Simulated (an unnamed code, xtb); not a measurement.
Isomers of C5H6BCl in order of energy

5 gas-phase structures of C5H6BCl, from a drawn sample of its isomers (lower ones may exist). Each was relaxed with GFN2-xTB; where two conformers were screened, the lower at r2SCAN-D4/def2-SVP//GFN2-xTB is listed:

A. `C#CC/C=C/BCl`, a singlet
B. `C=C(C)C#CBCl`, a singlet
C. `C#C/C(BCl)=C\C`, a singlet
D. `C#C[C@H](BCl)C=C`, a singlet
E. `ClC1=CCC=CB1`, a singlet

Estimate their order in r2SCAN-D4/def2-SVP//GFN2-xTB energy at these geometries, lowest first.

Calculated order at r2SCAN-D4/def2-SVP//GFN2-xTB: E (0.000), B (0.300), C (0.645), A (0.954), D (1.298) eV.

Energies above the lowest of each column, in eV; the last columns are at r2SCAN-D4/def2-SVP geometries and were run for some of them only (a dash: not run or not comparable):

| structure | GFN2-xTB | HF/STO-3G | r2SCAN-D4/def2-SVP//GFN2-xTB | r2SCAN-D4/def2-SVP | CCSD(T)/def2-SVP + ΔMP2/def2-TZVPP |
| --- | --- | --- | --- | --- | --- |
| E | 0.000 | 0.000 | 0.000 | 0.000 | 0.000 |
| B | 0.178 | 0.789 | 0.300 | 0.259 | 0.125 |
| C | 0.557 | 1.191 | 0.645 | 0.545 | 0.362 |
| A | 0.740 | 1.380 | 0.954 | – | – |
| D | 0.994 | 1.847 | 1.298 | – | – |

Every level run on E puts it lowest or level with the lowest. Flexible structures stand in one conformer each, not always the lowest. Frequencies (GFN2-xTB) were run for B, C, E alone. ΔMP2 is the change of the MP2 energy from the smaller to the larger basis.

Over these structures GFN2-xTB departs from r2SCAN-D4/def2-SVP//GFN2-xTB by 0.091 eV on average once a common shift is removed. The r2SCAN-D4/def2-SVP//GFN2-xTB energy: about 1.7 s on a shared host (unnamed code, xtb 6.7.1).

Hardware for the timed runs behind this: 4 threads of Arm Neoverse V1. The machines were shared, and the unnamed code was a development build.
